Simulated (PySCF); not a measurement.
Ranking problems on computed properties.

All species are isolated and taken at one optimised geometry, non-relativistic unless stated. Electronic properties by PySCF.

Dipoles, sizes and rotational constants follow the conformer. The torsions of the flexible species, by atom-mapped SMILES:
- `[CH3:1][CH2:2][C@@H:3]([CH3:4])[O:5][BH:6][NH2:7]`: C1–C2–C3–C4 177°, C2–C3–O5–B6 154°, C3–O5–B6–N7 0°, H–N7–B6–O5 0°, H–N7–B6–O5 -178°
- `[BH2-:1]1[O:2][CH:3]=[C:4]([c:5]2[cH:6][cH:7][cH:8][o:9]2)[CH:10]=[O+:11]1`: C3–C4–C5–C6 8°
- `[CH3:1][N:2]([CH3:3])[AlH-:4]1[O+:5]([CH3:6])[AlH2-:7][O+:8]1[CH3:9]`: C1–N2–Al4–O5 46°
- `[CH:1]#[C:2][CH2:3][As:4]([CH3:5])[CH2:6][CH3:7]`: C2–C3–As4–C5 166°, C3–As4–C6–C7 175°
- `[CH:1]#[C:2][CH2:3][CH2:4][As:5]([CH3:6])[CH3:7]`: C2–C3–C4–As5 178°, C3–C4–As5–C6 174°
- `[CH:1]#[C:2][SiH:3]([NH2:4])[NH2:5]`: H–N4–Si3–C2 -59°, H–N4–Si3–C2 85°, H–N5–Si3–C2 -28°, H–N5–Si3–C2 -177°
- `[CH3:1][C:2]#[C:3][CH2:4][As:5]([CH3:6])[CH3:7]`: C3–C4–As5–C6 -68°
- `[CH2:1]=[CH:2][C:3](=[CH2:4])[CH2:5][AsH:6][CH3:7]`: C1–C2–C3–C4 180°, C2–C3–C5–As6 74°, C3–C5–As6–C7 66°

The conformers of `CC#CC1C[CH2][GeH2][CH2]C1` aren't listed.

Problem. Rank by static isotropic polarisability, lowest first (CAM-B3LYP/def2-SVPD at PBE0-D3(BJ)/def2-SVP geometries).
A. `[BH2-]1OC=C(C2=CC=CO2)C=[O+]1`
B. `BC(B)C#C`
C. `CC#CC1C[CH2][GeH2][CH2]C1`
D. `CC[C@@H](C)OBN`
E. `C[N](C)[AlH-]1[O+](C)[AlH2-][O+]1C`

Solution. B (63.1 au), D (76.6 au), A (109.5 au), E (116.5 au), C (123.8 au).

Problem. By how much do the two ends of that ranking differ?

Solution. By 60.7 au, between `CC#CC1C[CH2][GeH2][CH2]C1` and `BC(B)C#C`.

Problem. Rank by dipole moment, lowest first (PBE0/def2-SVPD at PBE0-D3(BJ)/def2-SVP geometries).
A. `C#CCC[As](C)C`
B. `C#C[SiH](N)N`
C. `CC#CC[As](C)C`
D. `C[As](CC#C)CC`

Solution. B (0.50 D), C (0.93 D), A (1.16 D), D (1.43 D).

Problem. By how much do the two ends of that ranking differ?

Solution. By 0.93 D, between `C#CC[As](C)CC` and `C#C[SiH](N)N`.

Problem. Rank by HOMO–LUMO gap, highest first (CAM-B3LYP/def2-SVPD at PBE0-D3(BJ)/def2-SVP geometries).
A. `[BH2-]1OC=C(c2ccco2)C=[O+]1`
B. `CC[C@@H](C)OBN`
C. `[N](C)(C)[AlH-]1[O+](C)[AlH2-][O+]1C`
D. `CC#CC1C[CH2][GeH2][CH2]C1`

Solution. B (10.20 eV), D (9.66 eV), C (7.89 eV), A (5.85 eV).

Problem. By how much do the two ends of that ranking differ?

Solution. By 4.35 eV, between `CC[C@@H](C)OBN` and `[BH2-]1OC=C(c2ccco2)C=[O+]1`.

Problem. Rank by smallest rotational constant, highest first (PBE0-D3(BJ)/def2-SVP).
A. `[BH2-]1OC=C(C2=CC=CO2)C=[O+]1`
B. `C#CC[As](C)CC`
C. `CC#CC[As](C)C`
D. `C[N](C)[AlH-]1[O+](C)[AlH2-][O+]1C`
E. `C#C[SiH](N)N`
F. `CC[C@@H](C)OBN`

Solution. E (2.127 GHz), F (1.368 GHz), B (0.976 GHz), C (0.756 GHz), D (0.693 GHz), A (0.564 GHz).

Problem. Give the two extremes of that set in cm⁻¹.

Solution. `[BH2-]1OC=C(c2ccco2)C=[O+]1`: 0.0188 cm⁻¹; `C#C[SiH](N)N`: 0.0709 cm⁻¹.

Problem. Rank by vertical ionisation energy, lowest first (ΔSCF PBE0/def2-SVPD at PBE0-D3(BJ)/def2-SVP geometries).
A. `C#CC[As](C)CC`
B. `N[SiH](C#C)N`
C. `[As](C)(CC#CC)C`
D. `C=CC(=C)C[AsH]C`

Solution. D (8.12 eV), C (8.24 eV), A (8.47 eV), B (9.39 eV).

Problem. Rank by lowest singlet excitation, highest first (TDDFT CAM-B3LYP/def2-SVPD at PBE0-D3(BJ)/def2-SVP geometries).
A. `CC[C@@H](C)OBN`
B. `C1(C[CH2][GeH2][CH2]C1)C#CC`
C. `[BH2-]1OC=C(c2ccco2)C=[O+]1`
D. `C[N](C)[AlH-]1[O+](C)[AlH2-][O+]1C`
E. `C(B)(C#C)B`

Solution. A (7.04 eV), B (6.53 eV), D (5.46 eV), E (4.62 eV), C (3.11 eV).

Problem. Give the two extremes of that set as wavelengths.

Solution. `[BH2-]1OC=C(c2ccco2)C=[O+]1`: 399 nm; `CC[C@@H](C)OBN`: 176 nm.

Wall times: PBE0-D3(BJ)/def2-SVP geometry optimisation (6 runs, 11 to 24 atoms), 61 s to 3.8 min each; TDDFT CAM-B3LYP/def2-SVPD (5 runs, 11 to 24 atoms), 46 s to 13 min each; TDDFT PBE0/def2-SVPD (5 runs, 11 to 18 atoms), 90 s to 9.6 min each. They ran on one thread of various Arm Neoverse processors (where recorded). This isn't a like-for-like benchmark. Some hosts were shared with other jobs, which can slow a run.
